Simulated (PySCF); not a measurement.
These 3 structures share the formula C4H7Al. The calculation used PBE0-D3(BJ)/def2-SVP geometry optimisation, gas phase (PySCF). Energies are electronic, without zero-point or thermal terms, for one conformer each. No frequencies were run at this level. Point groups hold within 0.08 Å.

Task: Rank from lowest to highest electronic energy at this level (kJ/mol).
A. `CC#[C][AlH][CH3]`
B. `[CH2:1]=[C:2]1[CH2:3][C@@H:4]1[AlH2:5]` with C3–C4–Al5–H 179° and -5°
C. `[AlH2:1][C@@H:2]1[C@H:3]2[CH2:4][C@@H:5]12` with H–Al1–C2–C3 -146° and 34°

Result: A (0.0), B (84.6), C (115.2).

As drawn, the lowest has a C≡C bond, which the highest lacks; the highest has a three-membered ring, which the lowest lacks.

```json
{"SMILES": "CC#[C][AlH][CH3]", "E (Eh)": "-398.52335", "E rel (kJ/mol)": "0.0", "dipole (D)": "1.51", "point group": "–", "A, B, C (MHz)": "14457, 1403, 1299"}
{"SMILES": "C=C1C[C@@H]1[AlH2]", "E (Eh)": "-398.49114", "E rel (kJ/mol)": "84.6", "dipole (D)": "0.80", "point group": "C1", "A, B, C (MHz)": "6981, 2797, 2273"}
{"SMILES": "[AlH2][C@@H]1[C@H]2C[C@@H]12", "E (Eh)": "-398.47948", "E rel (kJ/mol)": "115.2", "dipole (D)": "0.74", "point group": "Cs", "A, B, C (MHz)": "15112, 2212, 2207"}
```

Task: How do the relative energies change in single points at B3LYP/pcSseg-2 (no added dispersion term) on the same geometries?

Result: 
```csv
SMILES,PBE0-D3(BJ)/def2-SVP (kJ/mol),B3LYP/pcSseg-2 (kJ/mol),shift
CC#[C][AlH][CH3],0.0,0.0,0.0
C=C1C[C@@H]1[AlH2],84.6,129.0,+44.4
[AlH2][C@@H]1[C@H]2C[C@@H]12,115.2,188.5,+73.3
```

Each column counts from its own lowest isomer. The order is unchanged; the largest shift is 73.3 kJ/mol.

Wall times with 12 atoms in the input: PBE0-D3(BJ)/def2-SVP geometry optimisation (3 runs), 15 to 46 s each; B3LYP/pcSseg-2 NMR shielding (3 runs), 18 to 39 s each. They ran on one thread of AMD EPYC 9R45 or Arm Neoverse V1 (where recorded). This isn't a like-for-like benchmark. Some hosts were shared with other jobs.
